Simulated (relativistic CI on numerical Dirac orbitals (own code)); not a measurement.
## Db⁴⁺ (6d) in a crystal field

Calculated by Dirac-Coulomb-Breit CI, separate exchange-only KLI orbitals for each configuration, model QED (radiative potential, 1s self-energy scaled to tabulated hydrogen-like ionisation energies), valence Slater integrals scaled by 0.9, one configuration in a parametric crystal field (own radial code).

Field parameters in Wybourne normalisation: Oh B⁴₀ = 21Dq, B⁴₄ = √(5/14) B⁴₀. The field is a parameter set, without covalency.

S and J are read from ⟨S²⟩ = S(S + 1) and ⟨J²⟩ = J(J + 1) of each level; they are not fictitious spins.

Oh, 10Dq = 9500 cm⁻¹, the lowest 3 levels:

```
E (cm⁻¹)  Degeneracy  Irrep     S     J
     0.0           4     Γ8  0.50  1.62
    8679           2     Γ7  0.50  2.50
   15885           4     Γ8  0.50  2.42
```

Oh, 10Dq = 39900 cm⁻¹, the lowest 3 levels:

| E (cm⁻¹) | Degeneracy | Irrep | S | J |
| --- | --- | --- | --- | --- |
| 0.0 | 4 | Γ8 | 0.50 | 1.83 |
| 7259 | 2 | Γ7 | 0.50 | 2.50 |
| 43446 | 4 | Γ8 | 0.50 | 2.26 |

Oh, 10Dq = 32300 cm⁻¹, the lowest 3 levels:

| E (cm⁻¹) | Degeneracy | Irrep | S | J |
| --- | --- | --- | --- | --- |
| 0.0 | 4 | Γ8 | 0.50 | 1.80 |
| 7402 | 2 | Γ7 | 0.50 | 2.50 |
| 36131 | 4 | Γ8 | 0.50 | 2.28 |

The free-ion ground term has S = 1/2. Every field shown keeps that spin.

Levels of this model without a field, named by their leading LS term: 2D_3/2 0, 2D_5/2 10973 cm⁻¹.
